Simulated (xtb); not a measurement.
F3In, triplet, at a GFN2-xTB geometry (such geometries of metal compounds can be far from the true shape) (a higher spin typed on purpose: for a closed-shell molecule this is an excited state), atoms displaced at random by about 0.06 Å a coordinate; GFN2-xTB (xtb).

Starting point, a job that works:

The xtb input:
```
$ xtb mol.xyz --gfn 2 --chrg 0 --uhf 2 --ohess --json

# file mol.xyz
4

In     0.01156331    -0.02154712     0.01989467
F     -2.00198763    -1.25499675    -0.02403294
F      0.02915377     2.19436611    -0.89523295
F      1.96101987    -0.99076473     0.72290986
```

It converges to -15.42323 Eh.

Edit:
```diff
-$ xtb mol.xyz --gfn 2 --chrg 0 --uhf 2 --ohess --json
+$ xtb mol.xyz --gfn 3 --chrg 0 --uhf 2 --ohess --json
```

Problem. Predict the outcome of the edited job.

Solution. --gfn 3 names no method. The program accepts it and gives the same energy as the correct input, -15.42323 Eh, so here the slip does no harm.

Edit:
```diff
-$ xtb mol.xyz --gfn 2 --chrg 0 --uhf 2 --ohess --json
+$ xtb mol.xyz --gfn 2 --chrg 0 --uhf 2 --ohess --optimise --json
```

Problem. What happens when this is run?

Solution. An option is misspelt. The program ignores the option; the run is otherwise unchanged.

Edit:
```diff
-$ xtb mol.xyz --gfn 2 --chrg 0 --uhf 2 --ohess --json
+$ xtb mol.xyz --gfn 2 --chrg 0 --uhf 2 --ohess --alpb etheer --json
```

Problem. What happens when this is run?

Solution. The solvent name is misspelt. The program stops before any SCF cycle: `-1- solv_model_loadInternalParam: solvent: 'etheer' is not parametrized`.
